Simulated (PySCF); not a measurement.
**Steps of a relaxation of [RaH3(NH3)]−**

[RaH3(NH3)]− (singlet). PySCF 2.14.0, RKS PBE0, Ra CRENBL with ECP78, H def2-SVP, N def2-SVP; non-relativistic Hamiltonian with scalar-relativistic core potentials where named; density fitting; no spin-orbit coupling. Origin of the start: template. Columns: position (Å) and force (eV/Å). Energies are counted from the last step; some of the 14 steps are shown. Forces carry noise of the integration grid, about 0.01 to 0.03 eV/Å.

Run from Python with OMP_NUM_THREADS=2. Where DIIS fails, smearing, a level shift and second-order steps follow.
It took 23 s on 2 threads of Intel(R) Xeon(R) 6975P-C (Granite Rapids) (shared host), from the converged density of the start.

```xyz
8
step 0  E = 0.227 eV
Ra    0.1122   -0.1122    0.1122     0.55   -0.55    0.55
H     1.5960    1.3716    1.5960    -0.08    0.13   -0.08
H    -1.3716   -1.5960    1.5960    -0.13    0.08   -0.08
H     1.5960   -1.5960   -1.3716    -0.08    0.08   -0.13
N    -1.5563    1.5563   -1.5563    -0.26    0.26   -0.26
H    -2.1695    2.1695   -1.0193    -0.03    0.03    0.05
H    -1.0193    2.1695   -2.1695     0.05    0.03   -0.03
H    -2.1695    1.0193   -2.1695    -0.03   -0.05   -0.03
```

```xyz
8
step 4  E = 0.031 eV
Ra    0.2892   -0.2892    0.2892     0.00    0.00    0.00
H     1.4957    1.7060    1.4957    -0.06   -0.05   -0.06
H    -1.7060   -1.4957    1.4957     0.05    0.06   -0.06
H     1.4957   -1.4957   -1.7060    -0.06    0.06    0.05
N    -1.4749    1.4749   -1.4749     0.09   -0.09    0.09
H    -2.0802    2.0802   -0.9214     0.00    0.00   -0.01
H    -0.9214    2.0802   -2.0802    -0.01    0.00    0.00
H    -2.0802    0.9214   -2.0802     0.00    0.01    0.00
```

```xyz
8
step 9  E = 0.003 eV
Ra    0.3420   -0.3420    0.3420    -0.05    0.05   -0.05
H     1.3355    1.8266    1.3355     0.02    0.03    0.02
H    -1.8266   -1.3355    1.3355    -0.03   -0.02    0.02
H     1.3355   -1.3355   -1.8266     0.02   -0.02   -0.03
N    -1.3769    1.3769   -1.3769     0.00    0.00    0.00
H    -1.9833    1.9833   -0.8250     0.02   -0.02    0.01
H    -0.8250    1.9833   -1.9833     0.01   -0.02    0.02
H    -1.9833    0.8250   -1.9833     0.02   -0.01    0.02
```

Q: Where does the relaxation end?

A: It converges at step 13 in C3v:
```xyz
8
step 13  E = 0
Ra    0.3273   -0.3273    0.3273
H     1.3345    1.8456    1.3345
H    -1.8456   -1.3345    1.3345
H     1.3345   -1.3345   -1.8456
N    -1.3714    1.3714   -1.3714
H    -1.9742    1.9742   -0.8130
H    -0.8130    1.9742   -1.9742
H    -1.9742    0.8130   -1.9742
```

Q: How did the contacts change?

A: 
```json
{"contact": "Ra1–H2 (H)", "start (Å)": "2.570", "end (Å)": "2.598"}
{"contact": "Ra1–H3 (H)", "start (Å)": "2.570", "end (Å)": "2.598"}
{"contact": "Ra1–H4 (H)", "start (Å)": "2.570", "end (Å)": "2.598"}
{"contact": "Ra1–N5 (NH3)", "start (Å)": "2.890", "end (Å)": "2.942"}
```


A frequency check found unstable modes (2, the lowest at -28 cm⁻¹), so the relaxed geometry is a saddle point, or these are noise.
